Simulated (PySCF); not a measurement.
HNP, charge +1, singlet, at a GFN2-xTB geometry; PySCF with PBE0/6-31G*.

A correct input:

The PySCF input:
```python
from pyscf import gto, scf, dft

mol = gto.Mole()
mol.atom = '''
    N    -0.00000000   -0.00000000   -0.90423766
    P     0.00000000    0.00000000    0.54908364
    H    -0.00000000   -0.00000000   -1.90659095
'''
mol.basis = '6-31g*'
mol.charge = 1
mol.verbose = 4
mol.build()

mf = dft.RKS(mol)
mf.xc = 'pbe0'
mf.kernel()
```

It converges to -396.15533 Eh.

Edit:
```diff
 mf = dft.RKS(mol)
-mf.xc = 'pbe0'
+mf.xc = '0.25*HF + 0.75*PBE + PBE'
 mf.kernel()
```

Q: What does the program do after this edit?

A: The text has no comma between exchange and correlation. The run ends without an error, but with the wrong result: -426.30521 Eh against -396.15533 Eh for the correct input (-30.15 Eh). Signs: functional in use 0.25*HF + 0.75*PBE + PBE in place of pbe0.

Edit:
```diff
 mf = dft.RKS(mol)
-mf.xc = 'pbe0'
+mf.xc = '25*HF + 0.75*PBE, PBE'
 mf.kernel()
```

Q: What happens when this is run?

A: Exact exchange was typed in per cent. The run doesn't converge: `SCF not converged.`.
